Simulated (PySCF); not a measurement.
trans-dichloroethylene cation (C2H2Cl2), SMILES Cl/C=C/Cl (connectivity only; charge and spin as stated), charge +1, multiplicity 2. Atoms are numbered in the order given.

```xyz
6

Cl    -0.0561     2.0990     0.0000
C      0.4625     0.5263     0.0000
C     -0.4625    -0.5263     0.0000
Cl     0.0561    -2.0990     0.0000
H      1.5472     0.3494     0.0000
H     -1.5472    -0.3494     0.0000
```
Charge +1, spin multiplicity 2.

Geometry: r2SCAN-D4/def2-SVP. The multiplicity is an assumed one; other spin states were not compared.

These are SMD-ωB97X/def2-SVP (PySCF) values and carry that method's errors.

Solvation free energies are E(SMD) − E(gas) at the gas-phase geometry, for 1 M in both phases.

Computed solvation free energies in water, ethanol, N,N-dimethylformamide:
| solvent | ΔG(solv) (kcal/mol) | its non-electrostatic (CDS) part |
|---|---|---|
| water | -58.7 | 2.7 |
| ethanol | -60.4 | -0.9 |
| N,N-dimethylformamide | -60.9 | -0.4 |
